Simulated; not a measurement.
`B[SiH2]COC` + HCl → `B[SiH2]CCl` + CH₃OH  (substitution at a C–O bond)

Gas-phase electronic energies from the program, PBE0-D4/def2-TZVP geometries. CBS: MP2 limit from def2 TZ/QZ plus the TZ coupled-cluster correction, frozen cores. This one scheme is used for every species. DFT in def2-TZVPP. B3LYP here is the variant with VWN-RPA as its local correlation; programs differ in this. One conformer a species, not always the lowest. Close contacts that the SMILES don't draw, and that count in the energies: Cl···B 2.22 Å in `B[SiH2]CCl`.

Question: Is it downhill or uphill in electronic energy at CCSD(T)/CBS, and by how much? (An estimate is asked.)

Answer: The calculation gave: Downhill: ΔE = -22.8 kJ/mol.

Question: What do these levels give: PBE-D4, r2SCAN-D4, B3LYP-D4, ωB97X-V, ωB97M-V, HF/def2-TZVPP, MP2/def2-TZVPP, MP2/def2-QZVPP, SCS-MP2/def2-QZVPP, HF/CBS(def2), MP2/CBS(def2), CCSD/CBS(def2)? (An estimate is asked.)

Answer: The calculation gave: PBE-D4 -34.2, r2SCAN-D4 -25.4, B3LYP-D4 -15.9, ωB97X-V -17.0, ωB97M-V -24.0, HF/def2-TZVPP 16.7, MP2/def2-TZVPP -26.4, MP2/def2-QZVPP -29.5, SCS-MP2/def2-QZVPP -20.1, HF/CBS(def2) 17.0, MP2/CBS(def2) -31.9, CCSD/CBS(def2) -15.9 kJ/mol.

Largest T1 diagnostic among the species: 0.011.

The D4 term adds −3.4 kJ/mol with B3LYP and −1.2 kJ/mol with PBE0; it sums over pairs of atoms, weighted by their polarisabilities, and B3LYP, whose exchange is more repulsive, gets the larger term. From PBE to PBE0 (25 % exact exchange), in def2-TZVPP and without D4, ΔE moves by +3.9 kJ/mol.

Wall-clock times of runs on species here (2 to 14 atoms): PBE-D4/def2-TZVPP single point (4 runs), 0.25 to 3.6 s each; r2SCAN-D4/def2-TZVPP single point (4 runs), 0.6 to 7 s each; PBE0-D4/def2-TZVP relaxation (4 runs), 0.65 to 72 s each; CCSD(T)/def2-TZVPP single point (4 runs), 0.25 s to 4.7 min each. They ran on 2 to 4 threads of Arm Neoverse V1 or Arm Neoverse V2 (where recorded). Some hosts were shared, and the program was a development build.
